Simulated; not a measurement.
Computed with an electronic-structure code on PBE0-D4/def2-TZVP structures; ΔE is electronic, products minus reactants. CBS: MP2 limit from def2 TZ/QZ plus the TZ coupled-cluster correction, frozen cores. This one scheme is used for every species. Functionals use def2-TZVPP. For Ga, Se outer-core shells are correlated without core-valence functions, which leaves a few kJ/mol of doubt a bond. Scalar relativity is left out up to krypton. One conformer a species, not always the lowest.

`C#CC[SeH]` + `[F][GaH2]` → `[F][GaH][SeH]` + `C#CC`  (formal exchange of groups at the Se–C bond)

```json
{"level": "CAM-B3LYP-D4", "ΔE (kJ/mol)": "-163.1"}
{"level": "BLYP", "ΔE (kJ/mol)": "-162.2"}
{"level": "PBE0", "ΔE (kJ/mol)": "-168.8"}
{"level": "CCSD/def2-SVP", "ΔE (kJ/mol)": "-171.4"}
{"level": "MP2/def2-TZVPP", "ΔE (kJ/mol)": "-163.1"}
{"level": "HF/def2-QZVPP", "ΔE (kJ/mol)": "-172.2"}
{"level": "HF/CBS(def2)", "ΔE (kJ/mol)": "-172.0"}
{"level": "MP2/CBS(def2)", "ΔE (kJ/mol)": "-167.3"}
```

(1) What does CCSD(T)/CBS give? (An estimate is asked.)

(2) What do rigid-rotor, harmonic-oscillator terms from PBE0-D4/def2-TZVP frequencies (298.15 K, 1 bar) make of the CCSD(T)/CBS value? (Estimate.)

Largest T1 diagnostic among the species: 0.014.

Results:

(1) Computed: -166.9 kJ/mol. The listed levels differ from it by 3.8, 4.7, -1.9, -4.5, 3.8, -5.3, -5.1, -0.4 kJ/mol.

(2) The program gave: ΔZPE = +8.8 kJ/mol, ΔH = -157.5 kJ/mol, ΔS = -4 J/(mol·K), ΔG = -156.4 kJ/mol.

Leaving LDA and LC-ωPBE aside and taking each functional with its dispersion term where it has one, the values, not all of them listed here, spread over 16.5 kJ/mol, from r2SCAN0-D4 to revPBE-D4. From PBE to PBE0 (25 % exact exchange), in def2-TZVPP and without D4, ΔE moves by −4.5 kJ/mol.

CCSD(T)/CBS has its own doubt, a few kJ/mol and more with outer-core shells, so smaller differences from it don't rank the levels.

Wall times of runs on species here (4 to 8 atoms): revPBE-D4/def2-TZVPP single point (4 runs), 0.6 to 2.5 s each; LC-wPBE/def2-TZVPP single point (4 runs), 0.75 to 3.1 s each; B3LYP-D4/def2-TZVPP single point (4 runs), 0.95 to 5.5 s each; r2SCAN0-D4/def2-TZVPP single point (4 runs), 1.4 to 6 s each; PBE0-D4/def2-TZVP relaxation (4 runs), 4.9 to 28 s each; PBE0-D4/def2-TZVP vibrational analysis (4 runs), 21 s to 2.4 min each. They ran on 2 to 4 threads of Arm Neoverse V1 (where recorded). Some hosts were shared, so the times are rough. The program was a development build.
